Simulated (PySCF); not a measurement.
Job file and geometry (Å, from GFN2-xTB) of an NMR shielding run on `F/C=C/[SiH2]Br`, C2H4BrFSi, PySCF, GIAO PBE0/pcSseg-1 NMR shielding, non-relativistic, gas phase; density fitting, a coarse starting grid and PySCF grid level 2 are the driver's defaults:

```
$ OMP_NUM_THREADS=1 python probes_run.py task.json out

{"job": {"kind": "nmr", "xc": "PBE0", "basis": "pcSseg-1"}, "charge": 0, "multiplicity": 1}
F      2.782958     0.129608    -0.208274
C      1.498302    -0.195006    -0.404172
C      0.528664     0.260611     0.364907
Si    -1.266193    -0.194250     0.109329
Br    -2.413523     1.701384     0.194471
H      1.382984    -0.859724    -1.248810
H      0.794491     0.927725     1.174194
H     -1.514022    -0.756034    -1.208917
H     -1.780100    -1.008320     1.202092
```

Question: Write the output of this run.

Answer: 
```
coarse grid: 39296 points
cycle   1  E = -3041.1613599017  dE = -7.212e-01  |g| = 8.194e-01  |ddm| = 2.826e+00
cycle   2  E = -3041.1358482275  dE =  2.551e-02  |g| = 6.993e-01  |ddm| = 7.637e-01
cycle   3  E = -3041.2056940665  dE = -6.985e-02  |g| = 2.269e-01  |ddm| = 5.360e-01
cycle   4  E = -3041.2152950651  dE = -9.601e-03  |g| = 4.688e-02  |ddm| = 1.543e-01
cycle   5  E = -3041.2157171952  dE = -4.221e-04  |g| = 1.764e-02  |ddm| = 5.107e-02
cycle   6  E = -3041.2157793616  dE = -6.217e-05  |g| = 3.700e-03  |ddm| = 1.541e-02
cycle   7  E = -3041.2157821546  dE = -2.793e-06  |g| = 7.976e-04  |ddm| = 3.352e-03
final grid: 80512 points
cycle   8  E = -3041.2158058401  dE =  4.249e-08  |g| = 9.756e-04  |ddm| = 1.584e-03
cycle   9  E = -3041.2158056931  dE =  1.471e-07  |g| = 1.325e-03  |ddm| = 1.689e-03
cycle  10  E = -3041.2158060504  dE = -3.573e-07  |g| = 1.565e-04  |ddm| = 9.407e-04
cycle  11  E = -3041.2158060551  dE = -4.730e-09  |g| = 1.486e-05  |ddm| = 1.360e-04
cycle  12  E = -3041.2158060551  dE = -4.229e-11  |g| = 6.627e-06  |ddm| = 1.671e-05
converged SCF energy = -3041.2158060551

GIAO shielding tensors (ppm)
atom      isotropic    diamagn.    paramagn.     s11        s22        s33       span
  0 F      243.138     470.502    -227.363    116.776    253.282    359.357    242.581
  1 C       18.736     250.218    -231.482    -89.098     66.742     78.565    167.663
  2 C       79.063     262.763    -183.700    -18.857     95.928    160.118    178.974
  3 Si     371.205     877.657    -506.452    330.607    375.387    407.620     77.013
  4 Br    2753.438    3124.405    -370.967   2595.738   2781.061   2883.514    287.776
  5 H       24.837      30.165      -5.328     21.601     24.085     28.823      7.222
  6 H       26.092      30.786      -4.694     23.760     25.198     29.317      5.558
  7 H       26.337      28.251      -1.914     22.041     24.922     32.048     10.007
  8 H       26.113      27.510      -1.397     21.449     24.666     32.223     10.775
```

Relativistic effects, spin–orbit coupling among them, are left out; they matter for Br and for the light atoms bonded to it.

Size and cost of the density-fitted run: 136 basis functions, 30 s wall time on 1 thread of an AMD EPYC, shared host; peak memory 0.68 GiB.
